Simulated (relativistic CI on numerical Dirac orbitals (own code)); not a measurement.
## Es LXXXIII: computed level list

These numbers are calculated, not measured: Dirac-Coulomb-Breit CI, orbitals from a KLI potential per configuration, model QED, unscaled Slater integrals (own radial code, finite nucleus).

Configurations in the expansion (outside the closed core [Ne]): 3s²3p⁵, 3s²3p⁴3d, 3s3p⁶, 3s3p⁵3d, 3s3p⁴3d², 3p⁶3d, 3s²3p³3d4p, 3s²3p⁴4s, 3s3p⁴3d4s, 3s²3p⁴4p, 3p⁶4s, 3s²3p⁴4d, 3p⁶4p, 3s²3p⁴4f, 3s3p⁵4s, 3s3p⁵4p, 3p⁵3d4p, 3s3p⁵4d, 3s3p⁵4f, 3s²3p⁴5s, 3s²3p³4s4p, 3s²3p⁴5p, 3s²3p⁴5d, 3s²3p⁴5f, 3s²3p⁴5g, 3s3p⁴4s², 3s3p⁵5s, 3s²3p⁴6s, 3s²3p³3d², 3s²3p²3d³, 3s3p³3d³, 3s²3p²3d²4s, 3s²3p²3d²4p, 3s²3p²3d²4d, 3p⁵3d², 3p⁴3d³, 3p⁴3d²4s, 3p⁴3d²4p, 3p⁴3d²4d, 3s²3p³3d4s, 3s3p³3d²4s, 3s²3p²3d4s², 3s²3p²3d4s4p, 3s²3p²3d4s4d, 3p⁵3d4s, 3p⁴3d4s², 3p⁴3d4s4p, 3p⁴3d4s4d, 3s²3p³4s², 3s3p³3d4s², 3s²3p²4s²4p, 3s²3p²4s²4d, 3s²3p³4p², 3s²3p²3d4p², 3s3p³3d4p², 3s²3p²4s4p², 3s²3p²4p³, 3s²3p²4p²4d. Double excitations out of closed p, d and f shells are left out; levels of such configurations are missing from the list, as are those of other unlisted configurations, and high levels can miss mixing partners. These lack a partner that the ground configuration has and come out too high: 3s²3p⁴4f, 3s3p⁵4p, 3s3p⁵4d, 3s3p⁵4f, 3s²3p⁴5s.

The lowest level is 3s²3p⁵ ²P°3/2, with 100 % of that term; Hund's rules for 3s²3p⁵ give ²P° with J = 3/2, in agreement.

```
No.  Configuration  Term     J  E (10³ cm⁻¹)    %  Next component (%)  Landé g         jj configuration (%)
  1         3s²3p⁵   ²P°   3/2           0.0  100                        1.308                3p3/2^3 (100)
  2       3s²3p⁴3d    ²D   3/2        2784.9   34               34 ⁴D    1.159          3p3/2^2 3d3/2 (100)
  3       3s²3p⁴3d    ⁴D   5/2        2867.1   32               28 ²F    1.130           3p3/2^2 3d3/2 (99)
  4       3s²3p⁴3d    ⁴P   1/2        2876.6   53               24 ²P    1.787          3p3/2^2 3d3/2 (100)
  5       3s²3p⁴3d    ²F   7/2        2881.4   38               30 ²G    1.082          3p3/2^2 3d3/2 (100)
  6       3s²3p⁴3d    ²D   3/2        3128.4   65               19 ⁴F    0.815           3p3/2^2 3d3/2 (99)
  7       3s²3p⁴3d    ²F   7/2        5244.4   49               41 ⁴D    1.232          3p3/2^2 3d5/2 (100)
  8       3s²3p⁴3d    ⁴F   9/2        5260.0   67               33 ²G    1.236          3p3/2^2 3d5/2 (100)
  9       3s²3p⁴3d    ²P   1/2        5378.5   64               21 ²S    1.065           3p3/2^2 3d5/2 (99)
 10       3s²3p⁴3d    ²D   5/2        5612.1   56               21 ⁴P    1.191          3p3/2^2 3d5/2 (100)
 11       3s²3p⁴3d    ²P   3/2        5692.5   45               33 ²D    1.193           3p3/2^2 3d5/2 (99)
 12       3s²3p⁴3d    ²D   5/2        5738.8   63               19 ⁴D    1.190           3p3/2^2 3d5/2 (99)
 13      3s²3p³3d²   ⁴F°   3/2        5746.1   27              25 ²D°    0.885          3p3/2 3d3/2^2 (100)
 14      3s²3p³3d²   ²F°   5/2        5825.7   24              22 ⁴F°    0.966           3p3/2 3d3/2^2 (99)
 15      3s²3p³3d²   ²G°   7/2        5831.1   27              21 ²F°    1.011           3p3/2 3d3/2^2 (99)
 16      3s²3p³3d²   ⁴D°   1/2        5833.6   48              28 ²P°    0.214          3p3/2 3d3/2^2 (100)
 17      3s²3p³3d²   ²P°   3/2        6144.6   24              20 ²D°    1.320           3p3/2 3d3/2^2 (99)
 18      3s²3p³3d²   ⁴G°   9/2        8162.2   33              17 ²G°    1.155      3p3/2 3d3/2 3d5/2 (100)
 19      3s²3p³3d²   ⁴F°   7/2        8224.3   22              22 ²F°    1.191      3p3/2 3d3/2 3d5/2 (100)
 20      3s²3p³3d²   ⁴D°   3/2        8362.7   34              19 ²D°    1.070       3p3/2 3d3/2 3d5/2 (99)
 21      3s²3p³3d²   ²F°   5/2        8365.7   24              18 ⁴D°    1.135      3p3/2 3d3/2 3d5/2 (100)
 22      3s²3p³3d²   ⁴P°   1/2        8368.3   41              22 ²S°    1.591      3p3/2 3d3/2 3d5/2 (100)
 23      3s²3p³3d²   ²H°  11/2        8369.7   42              31 ⁴G°    1.116       3p3/2 3d3/2 3d5/2 (99)
 24      3s²3p³3d²   ⁴D°   5/2        8374.7   27              18 ⁴P°    1.336      3p3/2 3d3/2 3d5/2 (100)
 25      3s²3p³3d²   ²F°   7/2        8434.7   31              28 ²G°    1.081      3p3/2 3d3/2 3d5/2 (100)
 26      3s²3p³3d²   ²G°   7/2        8576.4   24              21 ²F°    1.102       3p3/2 3d3/2 3d5/2 (99)
 27      3s²3p³3d²   ²D°   5/2        8579.4   26              20 ⁴F°    1.169       3p3/2 3d3/2 3d5/2 (99)
 28      3s²3p³3d²   ²P°   3/2        8627.0   23              18 ⁴P°    1.307       3p3/2 3d3/2 3d5/2 (99)
 29      3s²3p³3d²   ²G°   9/2        8641.6   39              25 ²H°    1.064      3p3/2 3d3/2 3d5/2 (100)
 30      3s²3p³3d²   ²D°   3/2        8734.0   26              25 ⁴F°    1.053       3p3/2 3d3/2 3d5/2 (99)
 31      3s²3p³3d²   ²F°   5/2        8802.0   47              22 ²D°    0.926      3p3/2 3d3/2 3d5/2 (100)
 32      3s²3p³3d²   ²P°   1/2        8838.4   49              35 ⁴D°    0.660       3p3/2 3d3/2 3d5/2 (99)
 33      3s²3p²3d³    ⁴F   3/2        8904.3   33               25 ²D    0.747        3p1/2^2 3d3/2^3 (100)
 34      3s²3p³3d²   ⁴G°  11/2       10756.6   44              24 ²H°    1.203           3p3/2 3d5/2^2 (99)
 35      3s²3p³3d²   ²D°   5/2       10873.5   31              22 ²F°    1.202           3p3/2 3d5/2^2 (99)
 36      3s²3p³3d²   ²F°   7/2       10906.2   31              30 ⁴D°    1.219          3p3/2 3d5/2^2 (100)
 37      3s²3p³3d²   ⁴F°   9/2       10943.9   42              27 ²G°    1.199          3p3/2 3d5/2^2 (100)
 38      3s²3p³3d²   ²P°   1/2       11104.3   48              20 ⁴D°    0.980           3p3/2 3d5/2^2 (99)
 39      3s²3p³3d²   ²F°   7/2       11280.0   34              24 ⁴D°    1.171           3p3/2 3d5/2^2 (99)
 40      3s²3p³3d²   ²D°   5/2       11318.0   31              22 ²F°    1.147          3p3/2 3d5/2^2 (100)
 41      3s²3p³3d²   ²P°   3/2       11324.7   33              22 ²D°    1.268          3p3/2 3d5/2^2 (100)
 42      3s²3p²3d³    ⁴F   5/2       11386.4   33               18 ⁶G    1.048  3p1/2^2 3d3/2^2 3d5/2 (100)
 43      3s²3p²3d³    ⁴P   3/2       11459.8   19               18 ⁴F    1.132  3p1/2^2 3d3/2^2 3d5/2 (100)
 44      3s²3p³3d²   ²P°   3/2       11471.1   32              27 ²D°    1.249           3p3/2 3d5/2^2 (99)
 45      3s²3p²3d³    ²H   9/2       11494.8   27               23 ²G    1.004  3p1/2^2 3d3/2^2 3d5/2 (100)
```

Energies count from the lowest computed level; ° marks odd parity. Filled j subshells are mostly left out of the jj labels.

The mean weight of the leading LS term, summed over parents, in these 45 levels is 39 %, and that of the leading jj configuration (from the same eigenvectors) 99 %, so jj coupling describes them better and the LS labels are nominal.

At this charge energies of transitions that change n are usually good to better than 1 %, and those within a shell (Δn = 0) to a few per cent.

LS names give the leading component of a level, which can be under half, so a name can repeat, a term be missing and a line seem to break the LS rules.

Timing: the run behind this took 12 s (wall time) on one thread of Arm Neoverse V2. The host was shared, so the time is rough.
